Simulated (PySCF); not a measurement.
Magnetic shielding above rings: a mixed set.

NICS = −σ at a ghost point: NICS(0) at the centroid of the ring atoms, NICS(1) 1 Å to either side along the normal of their mean plane, zz for the tensor component along that normal. Level: GIAO PBE0/pcSseg-1 (PySCF, non-relativistic, gas phase) on the GFN2-xTB geometries, one conformer each. Atom numbers follow the mapped SMILES.

Question: Order these rings by mean NICS(1)zz, lowest (most negative) first (ppm).
A. ring C2–C3–C4–C5–P7–C8 in `[CH3:1][c:2]1[cH:3][cH:4][c:5]([CH3:6])[p:7][cH:8]1`
B. ring P4–C5–C6–C7–C8 in `[CH3:1][C:2]#[C:3][P:4]1[CH:5]=[CH:6][CH2:7][CH2:8]1`
C. ring C1–C2–C3 in `[CH2:1]1[CH2:2][CH:3]1[C@:4]12[CH2:5][C@@H:6]3[C@H:7]([CH2:8]1)[C@H:9]23`
D. ring C4–C5–C6–C7–C9 in `[CH3:1][CH2:2][O:3][C@@H:4]1[CH:5]=[CH:6][C@@H:7]([Cl:8])[C@H:9]1[SiH3:10]`
E. ring C3–C6–C7–C8 in `[CH:1]#[C:2][C@:3]1([CH2:4][CH3:5])[CH2:6][CH2:7][C:8]1=[CH2:9]`
F. ring C1–C2–C3–P4–C8 in `[cH:1]1[cH:2][cH:3][p:4]([CH:5]2[CH2:6][CH2:7]2)[cH:8]1`
G. ring Si4–C5–C6–Si7–N8 in `[CH3:1][CH:2]([CH3:3])[Si@@H:4]1[CH2:5][CH2:6][SiH2:7][NH:8]1`

Answer: A (-25.6), C (-23.8), F (-11.7), B (-5.1), D (-2.8), G (-1.3), E (3.1).

| SMILES | ring | NICS(0) | NICS(1) | NICS(1)zz | HOMA | rms pucker (Å) | ring atoms with four or more neighbours |
| --- | --- | --- | --- | --- | --- | --- | --- |
| Cc1ccc(C)pc1 | 6-membered ring with P; formal bonds all aromatic | -7.4 | -10.4 | -25.6 | 0.93 | 0.00 | 0 |
| C1CC1[C@]12C[C@@H]3[C@H](C1)[C@@H]32 | 3-membered carbocycle; formal bonds all single | -43.9 | -9.1 | -23.8 | – | 0.00 | 3 |
| c1ccp(C2CC2)c1 | 5-membered ring with P; bonds drawn aromatic by RDKit's count | -4.2 | -5.8 | -11.7 | 0.12 | 0.04 | 0 |
| CC#CP1C=CCC1 | 5-membered ring with P; formal bonds 1 double, 4 single | -3.2 | -3.7 | -5.1 | – | 0.11 | 2 |
| CCO[C@@H]1C=C[C@@H](Cl)[C@H]1[SiH3] | 5-membered carbocycle; formal bonds 1 double, 4 single | -2.3 | -3.6 | -2.8 | – | 0.08 | 3 |
| CC(C)[Si@@H]1CC[SiH2]N1 | 5-membered ring with N and 2 Si; formal bonds all single | -5.5 | -3.2 | -1.3 | – | 0.17 | 4 |
| C#C[C@]1(CC)CCC1=C | 4-membered carbocycle; formal bonds all single | 2.6 | -0.5 | 3.1 | – | 0.00 | 3 |

NICS(0) gives another order. The isotropic NICS(1) gives the same order. HOMA uses Krygowski's 1993 parameters; it is left out where a ring has a four-coordinate atom, a triple bond, no multiple bond or a kind of bond without parameters. NICS(1) and NICS(1)zz are means over the two faces.

Run times: 7 timed runs behind this (PBE0/pcSseg-1 NMR shielding; inputs of 17 to 23 atoms) took 28 s to 1.8 min of wall time each (median 41 s), on one thread of various Arm Neoverse processors (where recorded). Some machines were shared with other jobs, which can slow a run.
